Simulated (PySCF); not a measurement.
Ligand exchange on a metal centre used in film growth or etching (Zn OCH3-N(CH3)2). Isolated molecules, 0 K electronic values unless said otherwise. One relaxed conformer stands for each flexible species; it need not be the lowest.

Calculation: PBE-D3(BJ)/def2-TZVP // r2SCAN-D4/def2-SVP run with PySCF. All candidates: neutral, multiplicity 1. 

```yaml
LUMO: -1.03 eV
HOMO–LUMO gap: 3.47 eV
HOMO: -4.50 eV
```

Q: Which member has these values?
A. [Zn(OCH3)2]
B. [Zn(N(CH3)2)2]
C. [Zn(OCH3)(N(CH3)2)]

A: B, [Zn(N(CH3)2)2]. The others give [Zn(OCH3)(N(CH3)2)]: -1.47 eV, 3.23 eV, -4.70 eV; [Zn(OCH3)2]: -1.90 eV, 4.05 eV, -5.95 eV
